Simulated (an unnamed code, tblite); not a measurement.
Cost and result up the ladder for MoCp(NO)2F (C₅H₅FMoN₂O₂) (16 atoms). Charge 0, multiplicity 1. Geometry: PBE-D4/def2-SVP.

```xyz
16

Mo   -0.342    0.694    0.591
C    -0.970   -1.188   -0.750
C     0.273   -1.455   -0.067
C     1.254   -0.547   -0.568
C     0.623    0.286   -1.563
C    -0.738   -0.122   -1.667
H    -1.920   -1.712   -0.591
H     0.436   -2.229    0.693
H     2.306   -0.499   -0.261
H     1.106    1.088   -2.135
H    -1.501    0.358   -2.292
N     0.989    1.724    1.308
O     2.013    2.182    1.684
N    -0.814    0.046    2.235
O    -0.971   -0.594    3.218
F    -1.743    1.966    0.164
```

The unnamed code on 2 threads of AMD EPYC 7R13 on a shared host and a share (18 GiB) of an NVIDIA H100 80GB HBM3; xTB runs through tblite. Times are rough, summed over both states, and most runs start from the orbitals of an earlier one. RPA@PBE/def2-TZVP serves as the yardstick here, not as an exact answer. The other state is a triplet at its own geometry.

In the def2 sets Mo takes a core potential; there is no spin–orbit coupling. The xTB rows come from tblite. LC-ωPBE has ω = 0.4 bohr⁻¹. B3LYP takes the VWN-RPA correlation. Correlated methods freeze 10 core orbitals; core or outer-core shells of Mo are correlated, in sets that lack core-valence functions.

Run but left out: HF/def2-TZVP, MP2/def2-TZVP (singlet: restricted singlet, unstable towards broken spin symmetry).

Correlated methods converge slowly with the basis.

xTB has no spin-polarisation term.

```tsv
level	functions	wall time	triplet − singlet (eV)	difference from RPA@PBE/def2-TZVP (eV)	remarks
GFN2-xTB	54	–	1.43	0.35	–
GFN1-xTB	59	–	1.39	0.31	–
LDA (SPW92)/def2-TZVP	380	7 s	1.29	0.21	restricted SCF unstable in HF (singlet)
PBE-D4/def2-TZVP (with forces)	380	8.2 s	1.11	0.03	–
r2SCAN-D4/def2-TZVP	380	9.5 s	0.96	-0.12	restricted SCF unstable in HF (singlet)
RPA@PBE/def2-TZVP	380	10 s	1.08	0.00	–
B3LYP-D4/def2-TZVP	380	13 s	0.91	-0.17	restricted SCF unstable in HF (singlet)
LC-ωPBE/def2-TZVP	380	14 s	0.64	-0.44	restricted SCF unstable in HF (singlet), spin-contaminated (⟨S²⟩ 2.23) (triplet)
PBE0-D4/def2-TZVP (with forces)	380	16 s	0.90	-0.18	restricted SCF unstable in HF (singlet)
```
